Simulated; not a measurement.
Values are calculated unless marked as measured or tabulated.
Charge is removed step by step from the 7s1/2 level of neutral radium, starting from [Rn] 7s2. Level of theory: Dirac Kohn-Sham, BLYP, spin-unpolarised, spherical densities, point nucleus (a radial shooting solver on a logarithmic mesh with Libxc functionals).

removed (e)  E - E(0) (eV)  eigenvalue (eV)  E minus straight line (eV)
0                    0.000           -3.133                       0.000
0.25                 0.917           -4.210                      -0.423
0.5                  2.109           -5.332                      -0.571
0.75                 3.586           -6.495                      -0.433
1                    5.359           -7.693                       0.000

Removing the whole electron costs 5.359 eV by Delta-SCF, against 3.133 eV from minus the eigenvalue at the starting occupation. Slater's transition state (half an electron removed) gives 5.332 eV. Integrating minus the eigenvalue over the occupation (Janak's theorem) gives 5.359 eV. The mean slope of the eigenvalue, de/dn, is 4.56 eV per electron. Ionisation energy of Ra in the NIST Atomic Spectra Database: 5.278 eV (measured).

Beside tabulated values, note that spin-unpolarised runs miss the spin-polarisation part of the exchange energy of open shells.

Cost: 5 timed runs behind this took 0.18 to 0.19 s of wall time each (median 0.19 s), on one thread (processor not recorded).
